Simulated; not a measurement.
The numbers below are computed, except where a source is named.
Sb IV, configuration [Kr] 4d10 5s2.

Level of theory: Dirac Kohn-Sham, RPBE, spin-unpolarised, spherical densities, finite nucleus; Fermi nuclear charge, rms radius 4.6802 fm (a radial shooting solver on a logarithmic mesh with Libxc functionals).

Energy parts (eV):
part                       energy
total                 -176380.552
kinetic                186117.346
electron-nucleus      -426871.407
Hartree                 69003.572
exchange-correlation    -4630.063

Orbitals (lengths in bohr, moments of r in powers of bohr; r(90%) holds 90 % of the orbital's charge):
orbital  occ.  eigenvalue (eV)      <r>  r(90%)  small-component weight
1s1/2       2        -30314.60  0.02842  0.0511                3.52e-02
2s1/2       2        -4636.800   0.1222   0.189                7.47e-03
2p1/2       2        -4339.418   0.1033   0.169                7.49e-03
2p3/2       4        -4087.626   0.1087   0.177                7.14e-03
3s1/2       2        -932.9604   0.3302   0.486                2.18e-03
3p1/2       2        -811.4579   0.3208   0.483                2.12e-03
3p3/2       4        -764.9853   0.3321   0.499                2.02e-03
3d3/2       4        -550.6535   0.3033   0.478                1.91e-03
3d5/2       6        -540.9955   0.3069   0.483                1.88e-03
4s1/2       2        -178.1724   0.7907    1.14                5.98e-04
4p1/2       2        -137.0904   0.8320    1.22                5.37e-04
4p3/2       4        -128.5120   0.8608    1.26                5.07e-04
4d3/2       4         -63.4690    1.012    1.56                3.67e-04
4d5/2       6         -62.2120    1.024    1.57                3.59e-04
5s1/2       2         -38.6948    2.025    2.92                1.08e-04

The highest occupied level is 5s1/2 at -38.695 eV. The density falls to 0.001 e/bohr^3 at r = 3.46 bohr.

Run time: the calculation behind this needed 0.12 s on one thread (processor not recorded).
